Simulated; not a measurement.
**What each rung costs, and what it gives**

The pair of SiH4 (SMILES [SiH4], atoms 1–5) and CH2F2 (SMILES FCF, atoms 6–10), both closed shells, in one local arrangement (a lower one may exist), relaxed at PBE0-D4/def2-TZVP:

```
10
angstrom
Si -0.0354 -0.0366 -1.9475
H 1.1019 0.3238 -1.0615
H -0.2430 -1.5054 -1.9150
H 0.2924 0.3816 -3.3353
H -1.2623 0.6631 -1.4966
F -0.5248 1.2092 1.7849
C 0.0880 0.0246 1.9969
F -0.5320 -0.9193 1.2507
H 1.1287 0.1015 1.6711
H -0.0136 -0.2426 3.0522
```

Interaction energies are counterpoise-corrected; the time is that of the whole pair.

Basis: as named in each row; cores frozen in the correlated methods. B3LYP uses VWN-RPA correlation. Extrapolation: Hartree–Fock as exp(−7.88 √X), correlation as X^−2.97.

Times are rough, for one single point on 4 threads of a shared host (Arm Neoverse N1).

The estimate by CCSD(T) at an estimated basis limit (MP2 extrapolated from triple and quadruple zeta, plus CCSD(T) − MP2 in triple zeta) is -1.23 kcal/mol.

```
   method        basis  time (s)  interaction energy (kcal/mol)  method less estimate
       HF       STO-3G   under 1                           0.45                  1.68
   PBE-D4       STO-3G   under 1                          -0.70                  0.53
    SPW92     def2-SVP   under 1                          -1.70                 -0.46
 B3LYP-D4        6-31G   under 1                          -1.12                  0.12
   PBE-D4     def2-SVP         1                          -1.30                 -0.06
  PBE0-D4     def2-SVP         1                          -1.19                  0.05
   PBE-D4  def2-TZVPPD         3                          -1.28                 -0.05
revPBE-D4  def2-TZVPPD         4                          -0.88                  0.36
  BLYP-D4  def2-TZVPPD         4                          -0.88                  0.36
  CCSD(T)     def2-SVP         4                          -0.30                  0.93
  PBE0-D4  def2-TZVPPD         4                          -1.19                  0.04
 HSE06-D4  def2-TZVPPD         5                          -1.18                  0.05
 B3LYP-D4  def2-TZVPPD         5                          -1.08                  0.15
  wB97M-V     def2-SVP         5                          -1.14                  0.10
r2SCAN-D4  def2-TZVPPD         6                          -1.29                 -0.06
   B2PLYP  def2-TZVPPD         9                          -0.34                  0.90
  wB97X-V  def2-TZVPPD        12                          -1.35                 -0.11
   B97M-V  def2-TZVPPD        13                          -1.28                 -0.05
  wB97M-V  def2-TZVPPD        14                          -1.31                 -0.07
      MP2  def2-QZVPPD        29                          -1.09                  0.14
  CCSD(T)  def2-TZVPPD       260                          -1.08                  0.15
```

The T1 diagnostic stays at or below 0.012.
